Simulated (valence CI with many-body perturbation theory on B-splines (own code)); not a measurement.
## Energy levels of Fl⁴²⁺

Calculated by relativistic CI+MBPT: four valence electrons over a frozen Dirac-Fock core [Xe] 4f14, a basis of 7 s, 7 p, 8 d, 6 f, 4 g, 1 h functions for each j, with the one-electron correlation potential Σ1, the two-electron term Σ2, the three-electron term Σ3, Breit, model QED; selected CI, second order for the rest (own B-spline code, finite nucleus).

The last digits are not significant, and no measured levels were compared; by estimate large intervals hold to a few tenths of a per cent, small ones and those within an open d or f shell to about a per cent. The list stops below the first excitations out of the core. Only levels of the ground parity were solved; by the run's estimate the other parity begins above the list, which can be wrong where configurations are misplaced. The start configuration was taken from a lighter ion of the sequence.

Levels 1 to 25 of 25, with energies above the lowest level, (5d3/2^4) J=0. "Leading %" is the weight of the configuration and term that name the level; weights of strongly mixed levels are sums over their largest components and can fall short. In the jj column 3d3/2^4 stands for four electrons in 3d with j = 3/2. Lifetimes count E1, E2, E3, M1 and M2 decay at the calculated energies, and are blank where another channel may lead or the interval is too uncertain; long ones can be off by a factor of two.

```
No.  Configuration  Term  J  E (cm⁻¹)  Leading %      g  Lifetime               Leading jj
  1            5d4    3P  0         0         61                            5d3/2^4 (99 %)
  2            5d4    5D  1    335670         53  1.497   1.14 μs    5d3/2^3 5d5/2 (100 %)
  3            5d4    3F  4    371250         27  1.055              5d3/2^3 5d5/2 (100 %)
  4            5d4    5D  2    379320         24  1.175    205 μs     5d3/2^3 5d5/2 (98 %)
  5            5d4    3F  3    387130         32  1.095               5d3/2^3 5d5/2 (99 %)
  6            5d4    5D  2    694050         61  1.350    697 ns   5d3/2^2 5d5/2^2 (99 %)
  7            5d4    5D  0    696000         68           534 ns   5d3/2^2 5d5/2^2 (99 %)
  8            5d4    3H  4    706550         40  1.136   1.14 μs   5d3/2^2 5d5/2^2 (99 %)
  9            5d4    5D  3    709430         47  1.199   1.14 μs   5d3/2^2 5d5/2^2 (98 %)
 10            5d4    3H  5    721870         65  1.087   2.37 μs  5d3/2^2 5d5/2^2 (100 %)
 11            5d4    1I  6    732630         56  1.068            5d3/2^2 5d5/2^2 (100 %)
 12            5d4    3D  1    733730         46  1.030   1.29 μs   5d3/2^2 5d5/2^2 (99 %)
 13            5d4    3F  3    740670         45  1.044   1.86 μs   5d3/2^2 5d5/2^2 (99 %)
 14            5d4    3G  4    746240         50  1.036   5.73 μs   5d3/2^2 5d5/2^2 (99 %)
 15            5d4    3F  2    748710         35  1.067   3.73 μs   5d3/2^2 5d5/2^2 (99 %)
 16            5d4    3F  2    782170         55  0.962   1.16 μs   5d3/2^2 5d5/2^2 (99 %)
 17            5d4    3F  4    795170         64  1.173   4.21 μs   5d3/2^2 5d5/2^2 (99 %)
 18            5d4    1D  2    829920         53  1.080   19.9 μs   5d3/2^2 5d5/2^2 (98 %)
 19            5d4    1S  0    876310         59          5.00 μs   5d3/2^2 5d5/2^2 (97 %)
 20            5d4    5D  4   1066900         44  1.187    588 ns     5d3/2 5d5/2^3 (99 %)
 21            5d4    3F  3   1068600         38  1.241    530 ns     5d3/2 5d5/2^3 (99 %)
 22            5d4    3D  1   1081900         42  1.076    444 ns     5d3/2 5d5/2^3 (99 %)
 23            5d4    3G  5   1089500         65  1.138   1.05 μs    5d3/2 5d5/2^3 (100 %)
 24            5d4    3H  6   1092700         56  1.090   1.28 μs    5d3/2 5d5/2^3 (100 %)
 25            5d4    3F  2   1108100         45  1.054    703 ns     5d3/2 5d5/2^3 (99 %)
```

The ionisation energy to 5d3 2D_3/2 of the next ion comes out as 1618.2 eV. All 25 levels together are meant to be complete up to 1108200 cm⁻¹.

The run behind this took 1.8 min (wall time) on one thread of Arm Neoverse N1. The host was shared with other jobs, which can slow a run.
